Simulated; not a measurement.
Gas-phase electronic energies from the program, PBE0-D4/def2-TZVP geometries. CBS: MP2 limit from def2 TZ/QZ plus the TZ coupled-cluster correction, frozen cores. This one scheme is used for every species. One conformer a species, not always the lowest.

`NC[SiH2][NH][AlH2]` + H₂ → `NC[SiH3]` + `[NH2][AlH2]`  (hydrogenolysis of the Si–N bond)

```csv
species,HF/def2-TZVPP energy (Eh)
`NC[SiH2][NH][AlH2]`,-682.98879
H₂,-1.13290
`NC[SiH3]`,-385.35952
`[NH2][AlH2]`,-298.75458
```

(1) Work out ΔE.

Largest T1 diagnostic among the species: 0.011.

Answers

(1) ΔE = (-385.35952) + (-298.75458) − (-682.98879) − (-1.13290) = 0.00759 Eh = +19.9 kJ/mol. CCSD(T)/CBS gives +38.3 kJ/mol.

In def2-TZVPP, CCSD(T) changes the Hartree–Fock value by +16.6 kJ/mol (the triples alone add +4.0 kJ/mol) and MP2 changes it by +23.6 kJ/mol. The D4 term adds +12.2 kJ/mol with B3LYP and +6.9 kJ/mol with PBE0; it sums over pairs of atoms, weighted by their polarisabilities, and B3LYP, whose exchange is more repulsive, gets the larger term.

B3LYP here is the variant with VWN-RPA as its local correlation; programs differ in this.

Wall times of runs on species here (2 to 14 atoms): PBE0-D4/def2-TZVPP single point (4 runs), 0.05 to 4.5 s each on 2 to 4 threads; PBE0-D4/def2-TZVP vibrational analysis (3 runs), 0.15 to 81 s each on 2 threads. They ran on Arm Neoverse V1 or Arm Neoverse V2 (where recorded). Some hosts were shared with other jobs. The program was a development build.
